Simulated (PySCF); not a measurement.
How methods differ on the excitation energy of Po+

Po+ [Xe] 4f14 5d10 6s2 6p3 (4S) → Po+ [Xe] 4f14 5d10 6s1 6p4 (4P), as a difference of total energies. Computed with PySCF 2.14 in aug-cc-pwCVTZ-DK3 with one added diffuse shell each of s, d, f type (12s10p9d6f1g, 138 functions), with scalar relativity by spin-free X2C-1e. Correlated levels: valence: [Xe] 4f14 5d10 frozen; valence and next inner shell: [Kr] 4d10 4f14 frozen. The calculations carry no spin-orbit coupling.

```
                                method  excitation energy (cm⁻¹)
                                   UHF                     92313
                                   LDA                     97402
                                  PBE0                     95700
                                r2SCAN                     95539
                         MP2 (valence)                     91460
    MP2 (valence and next inner shell)                     96340
SCS-MP2 (valence and next inner shell)                     95222
```

Problem. Estimate what SCS-MP2 (valence) gives.

Solution. 91271 cm⁻¹, closest to MP2 (valence) among the rows shown.

Problem. Estimate what PBE gives.

Solution. 96207 cm⁻¹, closest to MP2 (valence and next inner shell) among the rows shown.

Spin-orbit coupling is strong in these open shells (close to jj coupling). The scalar numbers leave it out and a first-order estimate fails, so it can dominate the gap to the real levels.
